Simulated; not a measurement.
Reactions of `O[SiH](O)[GeH3]`.

Computed with an electronic-structure code on PBE0-D4/def2-TZVP structures; ΔE is electronic, products minus reactants. CBS: MP2 limit from def2 TZ/QZ plus the TZ coupled-cluster correction, frozen cores. def2 core potentials past Kr. For Ge, Se, Y outer-core shells are correlated without core-valence functions, which leaves a few kJ/mol of doubt a bond. Scalar relativity is left out up to krypton. Each species was taken in one conformer, which may not be the lowest.

Q: Order these by ΔE at CCSD(T)/CBS, lowest first. (Best estimate.)
A. `O[SiH](O)[GeH3]` + `CNCC=S` → `S=C[CH2][GeH3]` + `CN[SiH](O)O`
B. `O[SiH](O)[GeH3]` + `C[SiH2]N(C)[SiH3]` → `C[SiH2][SiH](O)O` + `C[N]([SiH3])[GeH3]`
C. `O[SiH](O)[GeH3]` + `CCOC(O)F` → `OC(F)[O][GeH3]` + `CC[SiH](O)O`
D. `O[SiH](O)[GeH3]` + `CBC=[Se]` → `O[SiH2][GeH3]` + `CB(O)C=[Se]`
E. `O[SiH](O)[GeH3]` + `CN[SiH3]` → `CN([SiH3])[SiH](O)O` + GeH₄
F. `O[SiH](O)[GeH3]` + `[F][Y]([Cl])[Cl]` → `O[SiH](Cl)[GeH3]` + `[OH][Y]([F])[Cl]`
G. `O[SiH](O)[GeH3]` + `O[SiH2]S[SiH2][SiH3]` → `O[SiH](O)[SiH2][SiH3]` + `O[SiH2][S][GeH3]`

A: A (-132.2 kJ/mol), C (-106.0 kJ/mol), E (-79.4 kJ/mol), D (-41.2 kJ/mol), G (+18.7 kJ/mol), F (+43.8 kJ/mol), B (+68.1 kJ/mol).

Largest T1 diagnostic: 0.018, for `CBC=[Se]`.

Wall times of runs on species here: PBE0-D4/def2-TZVP vibrational analysis (11 runs), 16 s to 9.5 min each. They ran on 2 to 4 threads of various AMD EPYC and Arm Neoverse processors (where recorded), plus one NVIDIA H100 GPU for one of the runs. Some shared hosts and GPUs; development build.
